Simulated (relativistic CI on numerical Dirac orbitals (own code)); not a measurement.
# What each ingredient does to the levels of Og⁷⁵⁺

Base calculation: Dirac-Coulomb-Breit CI, separate exchange-only KLI orbitals for each configuration, model QED, unscaled Slater integrals.

Configuration list (outside the closed core [Ar] 3d10): 4s²4p⁶4d⁷, 4s²4p⁶4d⁶4f, 4s²4p⁵4d⁸, 4s²4p⁵4d⁷4f, 4s4p⁶4d⁸, 4s²4p⁶4d⁶5s, 4s4p⁶4d⁷4f, 4s²4p⁶4d⁵4f5s, 4s²4p⁶4d⁶5p, 4s²4p⁵4d⁷5s, 4s²4p⁶4d⁵5s5p, 4s²4p⁶4d⁶5f, 4s²4p⁶4d⁶6s, 4p⁶4d⁸4f, 4s4p⁶4d⁷5s, 4p⁶4d⁹, 4p⁵4d¹⁰, 4p⁵4d⁹4f, 4s²4p⁶4d⁵5s², 4s²4p⁶4d⁴4f5s², 4s²4p⁵4d⁵4f5s², 4s4p⁶4d⁵4f5s², 4p⁶4d⁸5s, 4p⁵4d⁹5s, 4p⁵4d⁸4f5s, 4p⁶4d⁷5s², 4p⁶4d⁶4f5s², 4p⁵4d⁸5s², 4p⁵4d⁷4f5s². Double excitations out of closed p, d and f shells are left out; levels of such configurations are missing from the list, as are those of other unlisted configurations, and high levels can miss mixing partners.

The lowest level and the first level of each name with at least 55 % of one term (blank where a level has no safe partner in the second run):

```
            Level  Base (eV)  Shift (eV)
  4s²4p⁶4d⁷ ⁴F9/2      0.000       0.000
  4s²4p⁶4d⁷ ⁴F7/2    197.418      +2.505
 4s²4p⁶4d⁷ ²H11/2    208.704      +3.412
  4s²4p⁶4d⁷ ²F7/2    215.260      +2.724
  4s²4p⁶4d⁷ ²D3/2    233.604      +1.885
  4s²4p⁶4d⁷ ⁴F5/2    400.322      +5.057
4s²4p⁵4d⁸ ⁴G°11/2    561.032      +4.101
```

At this charge energies of transitions that change n are usually good to better than 1 %, and those within a shell (Δn = 0) to a few per cent.

Problem. One thing was changed in a second run, which moved the levels as shown. Which?
A. configuration mixing switched off
B. QED terms removed
C. non-relativistic limit
D. Breit term removed

Solution. D. Breit term removed. The Breit term mainly narrows fine-structure intervals, so removing it widens them.

LS names give the leading component of a level, which can be under half, so a name can repeat, a term be missing and a line seem to break the LS rules.

Timing: of two timed runs behind this, the shorter took 19 s of wall time and the longer 21 s, on one thread of Arm Neoverse N1. The hosts were shared with other jobs.
